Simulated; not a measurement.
The numbers below are computed, except where a source is named.
Valence configurations of the americium ion Am2+ (all share [Rn]). Level of theory: Dirac Kohn-Sham, LDA (Slater exchange, Perdew-Wang correlation), spin-unpolarised, spherical densities, point nucleus; open shells fill j = l - 1/2 first (a radial shooting solver on a logarithmic mesh with Libxc functionals). Energies are relative to 5f7; eigenvalues in eV.

[
 {"valence": "5f7", "E (eV)": "0.000", "e(5f5/2)": "-16.481", "e(5f7/2)": "-15.319", "e(6d3/2)": "-", "e(7p1/2)": "-", "e(7s1/2)": "-"},
 {"valence": "5f6.5 7s0.5", "E (eV)": "0.568", "e(5f5/2)": "-18.982", "e(5f7/2)": "-17.774", "e(6d3/2)": "-", "e(7p1/2)": "-", "e(7s1/2)": "-15.872"},
 {"valence": "5f6 7s1", "E (eV)": "1.946", "e(5f5/2)": "-21.628", "e(5f7/2)": "-", "e(6d3/2)": "-", "e(7p1/2)": "-", "e(7s1/2)": "-16.729"},
 {"valence": "5f6 6d1", "E (eV)": "2.560", "e(5f5/2)": "-19.886", "e(5f7/2)": "-", "e(6d3/2)": "-15.039", "e(7p1/2)": "-", "e(7s1/2)": "-"},
 {"valence": "5f6.5 7p0.5", "E (eV)": "2.639", "e(5f5/2)": "-19.459", "e(5f7/2)": "-18.250", "e(6d3/2)": "-", "e(7p1/2)": "-12.053", "e(7s1/2)": "-"},
 {"valence": "5f5 6d1 7s1", "E (eV)": "8.574", "e(5f5/2)": "-25.508", "e(5f7/2)": "-", "e(6d3/2)": "-17.576", "e(7p1/2)": "-", "e(7s1/2)": "-17.458"},
 {"valence": "5f5 6d2", "E (eV)": "8.637", "e(5f5/2)": "-23.668", "e(5f7/2)": "-", "e(6d3/2)": "-16.316", "e(7p1/2)": "-", "e(7s1/2)": "-"},
 {"valence": "5f5 7s2", "E (eV)": "8.893", "e(5f5/2)": "-27.416", "e(5f7/2)": "-", "e(6d3/2)": "-", "e(7p1/2)": "-", "e(7s1/2)": "-18.320"},
 {"valence": "5f5 7s1 7p1", "E (eV)": "13.587", "e(5f5/2)": "-28.324", "e(5f7/2)": "-", "e(6d3/2)": "-", "e(7p1/2)": "-14.126", "e(7s1/2)": "-18.845"},
 {"valence": "5f5 7s0.5 7p1.5", "E (eV)": "15.954", "e(5f5/2)": "-28.771", "e(5f7/2)": "-", "e(6d3/2)": "-", "e(7p1/2)": "-14.348", "e(7s1/2)": "-19.096"}
]

NIST lists [Rn] 5f7 as the ground configuration; this level of theory agrees among the configurations tried. The energies are those of spherical spin-averaged densities, not of single terms.

Run times: 10 timed runs behind this took 0.21 to 0.25 s of wall time each (median 0.23 s), on one thread of Intel Xeon Platinum 8375C. The hosts were shared with other jobs.
